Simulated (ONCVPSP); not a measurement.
**Hardness and transferability of assorted potentials**

Generated with ld1.x 7.5 (TM, RRKJ, ultrasoft, PAW), atompaw 4.2 or ONCVPSP 4.0.1. The cutoff is in Ry: for ld1.x and atompaw files where the sum of valence levels is converged to 10 mRy in a Bessel basis, for ONCV files where the hardest occupied wave has 1 mHa per electron of residual kinetic energy. The error is the largest all-electron minus pseudo excitation energy over each file’s own test configurations (ionisations up to +4, promotions, holes and added fractions of an electron), all of which were solved. The labels leave out finer settings (local radius, basis sizes, second energies), which also bear on the numbers. Spin-polarised tests are not counted. The rows are a selection from randomly drawn settings: files with unsolved tests, undetermined cutoffs or missed reference levels are left out.

A true bound ghost makes a file unfit for plane-wave use even where its test errors are small: the radial tests pick states by their node count and pass the ghost by.

```csv
element,potential,cutoff (Ry),largest error (meV),bound ghosts
Ne,"ONCV, LDA (Perdew-Zunger), scalar-relativistic, rc 0.60/0.85/0.80 (spd), local smoothed, core correction yes, reference 2s2 2p4, qcut 12.8/19.4/10.8, projectors 2/2/1",215,+19,none
Mg,"ONCV, PBE, scalar-relativistic, rc 1.00/0.75 (sp), local smoothed, core correction no, reference 2s2 2p6 3s2, qcut 15.9/16.3, projectors 2/3",220,+0.3,none
V,"ONCV, PBE, scalar-relativistic, rc 1.25/1.00/2.05 (spd), local smoothed, core correction yes, reference 3s2 3p6 3d3 4s1, qcut 9.1/8.9/9.3, projectors 2/2/2",74,+109,none
Cd,"ONCV, PBEsol, scalar-relativistic, rc 1.05/1.40/1.45 (spd), local smoothed, core correction yes, reference 4s2 4p6 4d10, qcut 7.1/10/9.2, projectors 1/1/2",231,+996,none
Po,"ONCV, LDA (Perdew-Zunger), scalar-relativistic, rc 1.20/1.80/1.20 (spd), local d, core correction yes, reference 5s2 5p6 5d10 6s2 6p2, qcut 7.8/6.5/11.4, projectors 2/2/0",106,-171,none
Fr,"ONCV, PBEsol, scalar-relativistic, rc 2.25/2.80/2.65 (spd), local smoothed, core correction yes, reference 6s2 6p6 7s0.5, qcut 4.3/5.7/4, projectors 3/1/1",19,+18,none
Pa,"ONCV, revPBE, fully relativistic, rc 2.90/3.65/2.65/1.75 (spdf), local smoothed, core correction no, reference 5f2 6s2 6p6 6d1 7s1.75 7p0.25, qcut 4/3.4/3.2/9.1, projectors 2/2/2/3",68,-2.2,none
Lr,"ONCV, LDA (Perdew-Zunger), scalar-relativistic, rc 1.70/2.30/2.50 (spd), local smoothed, core correction yes, reference 6s2 6p6 6d1 7s1.75 7p0.25, qcut 6.3/5.2/3.4, projectors 2/2/3",42,+13,none
```

Problem. Fill in the row for At: ONCV, PBE, scalar-relativistic, rc 1.50/2.15 (sp), local smoothed, core correction yes, reference 6s2 6p4, qcut 3.6/3.4, projectors 3/1.

Solution. cutoff 31 Ry, largest error -66 meV, bound ghosts: s, p.

Problem. Fill in the row for Ta: ONCV, PBE, scalar-relativistic, rc 2.00/1.85/1.90 (spd), local smoothed, core correction no, reference 5s2 5p6 5d3 6s1.75 6p0.25, qcut 5.6/8.5/5.1, projectors 3/2/3.

Solution. cutoff 39 Ry, largest error -147 meV, bound ghosts: none.

Timing: 10 timed runs behind this took 2.7 to 13 s of wall time each (median 5.3 s), on one thread (processor not recorded).
